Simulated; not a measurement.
`BCC[SiH2]C` + `[SiH3][GaH][SH]` → `B[S][GaH][SiH3]` + `CC[SiH2]C`  (ligand exchange at a B–C bond)

Gas-phase electronic energies from the program, PBE0-D4/def2-TZVP geometries. CCSD(T)/CBS adds triple-zeta CCSD(T) − MP2 to the extrapolated MP2 energy (def2 sets, frozen cores). Functionals use def2-TZVPP. For Ga outer-core shells are correlated without core-valence functions, which leaves a few kJ/mol of doubt a bond. Scalar relativity is left out up to krypton. One conformer a species, not always the lowest.

`BCC[SiH2]C`:

```xyz
16

B     2.096   -1.790    0.438
C     1.009   -0.853   -0.152
C     0.606    0.392    0.642
Si   -0.689    1.460   -0.201
C    -2.286    0.522   -0.481
H     2.610   -1.578    1.501
H     2.435   -2.761   -0.179
H     1.341   -0.584   -1.169
H     0.135   -1.494   -0.360
H     0.230    0.100    1.630
H     1.488    1.011    0.838
H    -0.151    1.919   -1.516
H    -0.961    2.671    0.626
H    -2.706    0.176    0.467
H    -3.030    1.158   -0.966
H    -2.126   -0.350   -1.119
```

`[SiH3][GaH][SH]`:

Cartesian coordinates in Å:
```
Si 1.053 -0.558 -0.568
Ga -0.960 0.720 -0.261
S -1.871 0.790 1.745
H 1.471 -1.204 0.707
H 2.161 0.319 -1.036
H 0.846 -1.622 -1.589
H -1.752 1.548 -1.327
H -0.950 0.006 2.329
```

`B[S][GaH][SiH3]`:

Cartesian coordinates in Å:
```
B -0.343 0.282 -2.136
S 0.680 1.611 -1.541
Ga 0.874 1.096 0.627
Si -0.223 -0.885 1.448
H -0.628 0.284 -3.295
H -0.736 -0.584 -1.412
H 1.748 2.129 1.423
H 0.292 -2.092 0.747
H 0.028 -1.046 2.907
H -1.692 -0.795 1.231
```

`CC[SiH2]C`:

```xyz
14

C     0.466   -0.822    1.552
C     0.360   -1.179    0.072
Si    0.356    0.311   -1.072
C    -1.082    1.457   -0.716
H    -0.380   -0.213    1.880
H     0.487   -1.714    2.183
H     1.377   -0.253    1.759
H    -0.552   -1.758   -0.116
H     1.192   -1.828   -0.223
H     1.636    1.059   -0.903
H     0.286   -0.151   -2.488
H    -2.035    0.936   -0.837
H    -1.076    2.311   -1.397
H    -1.035    1.844    0.305
```

| level | ΔE (kcal/mol) | difference from CCSD(T)/CBS |
| --- | --- | --- |
| PBE-D4 | -21.3 | -0.6 |
| r2SCAN-D4 | -20.8 | -0.1 |
| PBE0-D4 | -21.0 | -0.3 |
| ωB97X-V | -19.9 | 0.8 |
| B2PLYP | -20.7 | 0.0 |
| PBE | -20.8 | -0.1 |
| r2SCAN | -20.7 | 0.0 |
| HF/def2-TZVPP | -18.6 | 2.1 |
| CCSD(T)/def2-TZVPP | -21.1 | -0.4 |
| HF/CBS(def2) | -18.4 | 2.3 |
| CCSD(T)/CBS | -20.7 | 0 |

Largest T1 diagnostic among the species: 0.014.

In def2-TZVPP, CCSD(T) changes the Hartree–Fock value by −2.5 kcal/mol (the triples alone add −0.8 kcal/mol) and MP2 changes it by −3.4 kcal/mol. The D4 term adds −0.9 kcal/mol with B3LYP and −0.5 kcal/mol with PBE0; it sums over pairs of atoms, weighted by their polarisabilities, and B3LYP, whose exchange is more repulsive, gets the larger term.

B3LYP here is the variant with VWN-RPA as its local correlation; programs differ in this.

CCSD(T)/CBS has its own doubt, a few kJ/mol and more with outer-core shells, so smaller differences from it don't rank the levels.

Wall-clock times of runs on species here (8 to 16 atoms): PBE-D4/def2-TZVPP single point (4 runs), 1.8 to 5.5 s each on 2 to 4 threads; PBE0-D4/def2-TZVPP single point (4 runs), 1.9 to 6 s each on 2 to 4 threads; r2SCAN-D4/def2-TZVPP single point (4 runs), 2.8 to 9 s each on 2 to 4 threads; PBE0-D4/def2-TZVP relaxation (4 runs), 13 to 70 s each on 2 to 4 threads, plus one NVIDIA H100 GPU for one of the runs; CCSD(T)/def2-TZVPP single point (4 runs), 13 s to 15 min each on 2 to 4 threads, plus one NVIDIA H100 GPU for one of the runs; PBE0-D4/def2-TZVP vibrational analysis (3 runs), 69 s to 2.4 min each on 2 to 4 threads, plus one NVIDIA H100 GPU for one of the runs. They ran on various AMD EPYC, Arm Neoverse and Intel Xeon processors. The hosts and some GPUs were shared, so the times are rough. The program was a development build.
